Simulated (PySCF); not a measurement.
C4H8GaN.
Structure used (GFN2-xTB), in Å, numbered top down from 1:
```xyz
14
C4H8GaN angstrom
Ga     2.4646   -0.6197   -0.2305
N      0.8516   -0.1772   -0.9499
C     -0.2479    0.2592   -0.1873
C     -0.5144    0.0486    1.2660
C     -1.5525   -0.3253    0.2505
C     -1.5163    0.9747   -0.5116
H      3.5122   -1.2367   -1.1939
H      2.7451   -0.3674    1.2675
H      0.5976   -0.3067   -1.9263
H      0.0337   -0.7664    1.7387
H     -0.6873    0.9015    1.9149
H     -2.0757   -1.2397    0.0751
H     -1.7670    1.8940    0.0094
H     -1.8445    0.9606   -1.5447
```

The closed-shell ground state was solved at several levels (PySCF, density fitting, gas phase). Relativistic effects, spin–orbit coupling among them, are left out although an element past zinc is present.

```tsv
level	basis functions	HOMO (eV)	LUMO (eV)	gap (eV)	dipole (D)
PBE0/pcSseg-1	166	-5.94	-0.89	5.05	1.05
CAM-B3LYP/def2-SVPD	202	-7.23	-0.06	7.17	0.89
```

(1) Estimate the row for B3LYP/pcJ-1 (pcSseg-1 on Ga), a basis of 256 functions; the other rows only guide the guess.

(2) Over all these levels, which gives the widest orbital gap and which the narrowest?

(3) How far do the dipole and the HOMO energy spread over the levels?

## Answers

(1) HOMO -5.74 eV, LUMO -1.13 eV, gap 4.61 eV, dipole 1.12 D.

(2) CAM-B3LYP/def2-SVPD (range-separated hybrid) has the widest, 7.17 eV, and B3LYP/pcJ-1 (pcSseg-1 on Ga) (global hybrid, 20 % exact exchange) the narrowest, 4.61 eV. Functional and basis both differ between the two, so the spread mixes both effects.

(3) The dipole runs from 0.89 to 1.12 D (mean 1.02 D) and the HOMO from -7.23 to -5.74 eV.

One conformer stands for the species.

Timing: 3 timed runs behind this (inputs of 14 atoms) took 39 s to 1.9 min of wall time each, on one thread of Arm Neoverse N1. Of these: PBE0/pcSseg-1 NMR shielding, 39 s; TDDFT CAM-B3LYP/def2-SVPD, 81 s. The times give a sense of scale, and aren't a controlled comparison. The hosts were shared, so the times are rough.
